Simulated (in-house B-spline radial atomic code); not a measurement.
The outermost shell (largest non-relativistic mean radius) with and without relativity; Dirac values are averaged over j. Computed with a B-spline radial code for spherical atoms: non-relativistic Hartree-Fock and Dirac-Hartree-Fock, averages of the configuration (point nuclei without relativity, finite nuclei with it).

For ions that NIST doesn't list, the configuration is carried over from the isoelectronic series.

| ion | configuration | outermost shell | radius non-relativistic (bohr) | radius Dirac (bohr) | radius change (%) | level non-relativistic (eV) | level Dirac (eV) | spin-orbit splitting (eV) |
| --- | --- | --- | --- | --- | --- | --- | --- | --- |
| S5+ | [Ne] 3s1 | 3s | 1.4296 | 1.4255 | -0.28885 | -87.377 | -87.62 | - |
| Ar5+ | [Ne] 3s2 3p1 | 3p | 1.2913 | 1.29 | -0.10157 | -90.377 | -90.418 | 0.28906 |
| Sc5+ | [Ne] 3s2 3p4 | 3p | 1.0607 | 1.059 | -0.16181 | -112.766 | -112.86 | 0.63921 |
| Co5+ | [Ar] 3d4 | ? | ? | ? | ? | ? | ? | ? |
| La5+ | [Kr] 4d10 5s2 5p4 | 5p | 1.6963 | 1.6737 | -1.3298 | -75.032 | -75.778 | 3.0938 |
| Hf5+ | [Xe] 4f13 | 5p | 1.311 | 1.2679 | -3.2883 | -98.980 | -102.21 | 9.2957 |
| W5+ | [Xe] 4f14 5d1 | ? | ? | ? | ? | ? | ? | ? |
| Fl5+ | [Rn] 5f14 6d7 7s2 | 7s | 2.3397 | 1.9001 | -18.791 | -55.345 | -70.097 | - |
| Lv5+ | [Rn] 5f14 6d10 7s1 | 7s | 2.3092 | 1.8219 | -21.103 | -55.853 | -73.647 | - |

**Question.** Fill in the row of Co5+.

**Answer.** outermost shell: 3d; radius non-relativistic (bohr): 0.82285; radius Dirac (bohr): 0.82525; radius change (%): 0.29143; level non-relativistic (eV): -102.454; level Dirac (eV): -101.96; spin-orbit splitting (eV): 0.25755.

**Question.** Fill in the row of W5+.

**Answer.** outermost shell: 5d; radius non-relativistic (bohr): 1.5763; radius Dirac (bohr): 1.5952; radius change (%): 1.201; level non-relativistic (eV): -64.809; level Dirac (eV): -63.349; spin-orbit splitting (eV): 1.0204.

Timing: 18 timed runs behind this took 0.03 to 2.1 s of wall time each (median 0.37 s), on one thread (processor not recorded).
